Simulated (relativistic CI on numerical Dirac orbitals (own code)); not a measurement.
Radial parameters of Np38+

Calculated at this level of theory: Dirac-Coulomb-Breit CI, KLI orbitals optimised for each configuration, model QED (radiative potential, 1s self-energy scaled to tabulated hydrogen-like ionisation energies), unscaled Slater integrals (own radial code, finite nucleus).

Slater integrals F^k, G^k are unscaled and averaged over j, outside the closed core [Ar] 3d10; ζ comes from projecting the Hamiltonian with its Breit term on Σ l·s of the shell.

- 4s²4p⁶4d¹⁰4f⁹: F^2(4f,4f) = 333790, F^4(4f,4f) = 217800, F^6(4f,4f) = 159350, ζ(4f) = 31098 cm⁻¹; <r>(4f) = 0.3149, <r^2>(4f) = 0.1135 (bohr units).
- 4s²4p⁶4d⁹4f¹⁰: ζ(4d) = 161120, F^2(4f,4f) = 333310, F^4(4f,4f) = 217460, F^6(4f,4f) = 159090, F^2(4d,4f) = 301730, F^4(4d,4f) = 196060, G^1(4d,4f) = 315330, G^3(4d,4f) = 215250, G^5(4d,4f) = 157460, ζ(4f) = 30885 cm⁻¹; <r>(4d) = 0.3325, <r^2>(4d) = 0.1267, <r>(4f) = 0.3153, <r^2>(4f) = 0.1138 (bohr units).
- 4s²4p⁶4d¹⁰4f⁷5s²: F^2(4f,4f) = 338940, F^4(4f,4f) = 221380, F^6(4f,4f) = 162040, ζ(4f) = 32154 cm⁻¹; <r>(4f) = 0.3109, <r^2>(4f) = 0.1105 (bohr units).

Averages of the first 7 configurations, taken without configuration mixing, which lowers the lowest level and can move excited configurations by several eV; other configurations of the list can lie among them:

| Configuration | Parity | States | Average energy above the lowest level (eV) |
| --- | --- | --- | --- |
| 4s²4p⁶4d¹⁰4f⁹ | odd | 2002 | 41.9 |
| 4s²4p⁶4d⁹4f¹⁰ | even | 10010 | 409.9 |
| 4s²4p⁶4d¹⁰4f⁷5s² | odd | 3432 | 601.5 |
| 4s²4p⁵4d¹⁰4f¹⁰ | odd | 6006 | 798.1 |
| 4s4p⁶4d¹⁰4f¹⁰ | even | 2002 | 1144.1 |
| 4p⁶4d¹⁰4f¹¹ | odd | 364 | 2249.8 |
| 4p⁶4d¹⁰4f¹⁰5s | even | 2002 | 2524.3 |

Run time: the calculation behind this needed 2.1 s (wall time) on one thread (processor not recorded).
